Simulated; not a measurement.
A set of 12 reactions (redistribution), with CCSD(T)/CBS values in kJ/mol:

```csv
reaction,ΔE
`N[SiH2]CBS` + `FC[SiH2]CF` → `FC[SiH2]BS` + `N[SiH2]CCF`,49.4
`C[Si@H](O)[Si@H](O)F` + `O[SiH](Cl)O[SiH2]Cl` → `C[Si@@H](O)O[Si@H](O)Cl` + `O[SiH](F)[SiH2]Cl`,-23.1
`C[SiH](O)O[SiH3]` + `C[O][Sb]([CH3])[O]C` → `C[O][Sb]([SiH3])[O]C` + `CO[SiH](C)O`,187.8
`BCB(C)Cl` + `NC(F)=[Se]` → `BC(N)=[Se]` + `CB(Cl)CF`,2.2
`CC1=CC(C(F)(F)F)=[O+][Ti-]([OH])([F])([F])[O]1` + `Cl[SiH]1C[Se]1` → `CC1=CC(C(F)(F)F)=[O+][Ti-]([F])([F])([Cl])[O]1` + `O[SiH]1C[Se]1`,-17.4
`[NH2][Ga]([NH2])[Cl]` + `CO[Si]Br` → `C[O][Ga]([NH2])[NH2]` + `Cl[Si]Br`,97.8
`[NH2][Ta](=[O])([OH])[OH]` + `O[Si]1(F)C=N1` → `[O]=[Ta]([OH])([OH])[OH]` + `N[Si]1(F)C=N1`,14.4
`BCB(C)Cl` + `CB(F)O[SiH3]` → `CB(Cl)O[SiH3]` + `BCB(C)F`,4.7
`[NH2][Ga]([F])[F]` + `CSC[SeH]` → `C[S][Ga]([F])[F]` + `NC[SeH]`,-1.0
`SB[SiH2][SeH]` + `[CH3][Ga]([CH3])[F]` → `[CH3][Ga]([F])[SeH]` + `C[SiH2]BS`,-45.2
`[SiH3]OB1N[SiH2]1` + `C[SiH2][SnH3]` → `C[SiH2]B1N[SiH2]1` + `[SiH3][O][SnH3]`,102.9
`[F][AlH][O][SiH3]` + `CB(O[SiH3])O[SiH3]` → `[SiH3][O][AlH][O][SiH3]` + `CB(F)O[SiH3]`,1.6
```

Calculated with an electronic-structure code (gas phase, PBE0-D4/def2-TZVP geometries, no zero-point term in ΔE). CCSD(T)/CBS is the MP2 limit (def2-TZVPP, def2-QZVPP) plus CCSD(T) − MP2 in def2-TZVPP, frozen cores. This one scheme is used for every species. Functionals use def2-TZVPP. B3LYP here is the variant with VWN-RPA as its local correlation; programs differ in this. def2 core potentials past Kr. For Br, Ga, Sb, Se, Sn, Ta, Ti outer-core shells are correlated without core-valence functions, which leaves a few kJ/mol of doubt a bond. Scalar relativity is left out up to krypton. Each species was taken in one conformer, which may not be the lowest. Close contacts that the SMILES don't draw, and that count in the energies: Se···B 2.27 Å in `BC(N)=[Se]`.

Give the mean, mean absolute and largest difference (level minus CCSD(T)/CBS, kJ/mol) for: PBE-D4, r2SCAN-D4, ωB97X-V, B2PLYP, PBE, r2SCAN, PBE0, B3LYP, HF/def2-TZVPP, CCSD(T)/def2-TZVPP, HF/def2-QZVPP, SCS-MP2/def2-QZVPP, MP2/CBS(def2), CCSD/CBS(def2). (An estimate is asked.)

The program gave:
```csv
level,mean,mean absolute,largest
PBE-D4,-5.0,6.7,-32.1
r2SCAN-D4,-2.5,4.3,-9.9
ωB97X-V,-1.1,3.8,-9.6
B2PLYP,-1.6,3.3,-6.2
PBE,-6.1,7.9,-34.5
r2SCAN,-2.8,4.4,-10.4
PBE0,-4.0,6.2,-23.7
B3LYP,-3.6,5.7,-16.1
HF/def2-TZVPP,-0.4,9.4,20.0
CCSD(T)/def2-TZVPP,-0.7,1.6,-4.3
HF/def2-QZVPP,-0.2,9.4,21.0
SCS-MP2/def2-QZVPP,1.6,2.9,8.5
MP2/CBS(def2),3.1,3.4,10.8
CCSD/CBS(def2),0.6,1.5,2.6
```

The largest T1 diagnostic in the set is 0.021, for `CC1=CC(C(F)(F)F)=[O+][Ti-]([F])([F])([Cl])[O]1` (customary mark 0.02).

CCSD(T)/CBS is a level of theory with its own doubt, and the functionals carry their triple-zeta basis error, so these figures describe this set and don't rank the functionals.

Wall times of runs on species here (3 to 19 atoms): PBE-D4/def2-TZVPP single point (46 runs), 0.85 to 16 s each on 2 to 11 threads, plus one NVIDIA H100 GPU for 9 of the runs; wB97X-V/def2-TZVPP single point (46 runs), 2.4 to 27 s each on 2 to 11 threads, plus one NVIDIA H100 GPU for 9 of the runs; CCSD(T)/def2-QZVPP single point (2 runs), 15 to 28 s each on 2 to 4 threads, plus one NVIDIA H100 GPU for one of the runs; PBE0-D4/def2-TZVP vibrational analysis (29 runs), 12 s to 8.5 min each on 2 to 4 threads, plus one NVIDIA H100 GPU for 3 of the runs. They ran on various AMD EPYC, Arm Neoverse and Intel Xeon processors (where recorded). Some hosts and some GPUs were shared, and the program was a development build.
